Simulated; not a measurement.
Me2Al(BH4) (C₂H₁₀AlB). Total charge 0; triplet. Geometry r2SCAN-D4/def2-SVP, that of the neutral singlet; atoms count from 1.

```tsv
atom	x (Å)	y (Å)	z (Å)
Al1	-0.014	-0.042	0.175
C2	1.174	-1.439	0.828
C3	-1.333	0.949	1.209
H4	0.809	1.012	-0.989
B5	0.152	0.468	-1.948
H6	-0.622	-0.424	-1.446
H7	1.844	-1.826	0.043
H8	1.809	-1.078	1.657
H9	0.605	-2.297	1.229
H10	-0.860	1.511	2.034
H11	-1.894	1.674	0.596
H12	-2.069	0.274	1.680
H13	-0.557	1.325	-2.422
H14	0.953	-0.109	-2.645
```

At PBE0-D4/def2-TZVP a singlet of charge 0 lies 5.98 eV below the triplet at the same geometry.

Q: Estimate the Mulliken populations from the PBE0/def2-TZVP orbitals of the program.

A: 
| atom | charge (e) | spin (α − β) |
| --- | --- | --- |
| Al1 | -0.11 | 1.03 |
| C2 | -0.46 | 0.38 |
| C3 | -0.46 | 0.38 |
| H4 | 0.11 | -0.03 |
| B5 | -0.34 | 0.20 |
| H6 | 0.11 | -0.03 |
| H7 | 0.19 | 0.01 |
| H8 | 0.18 | 0.00 |
| H9 | 0.19 | 0.00 |
| H10 | 0.19 | 0.00 |
| H11 | 0.19 | 0.01 |
| H12 | 0.18 | 0.00 |
| H13 | 0.02 | 0.02 |
| H14 | 0.02 | 0.02 |
Mulliken values and Mayer orders depend strongly on the basis.

Q: Where does the spin sit?

A: Summed by element: Al 1.03, C 0.76, H 0.00, B 0.20, of 2 unpaired in all. Largest on single atoms: Al1 1.03, C2 0.38, C3 0.38.

Q: And the Mayer bond orders between bonded heavy atoms (over 0.3)?

A: Al1–C2 0.79 (1.95 Å); Al1–C3 0.79 (1.95 Å); Al1–B5 0.52 (2.19 Å).
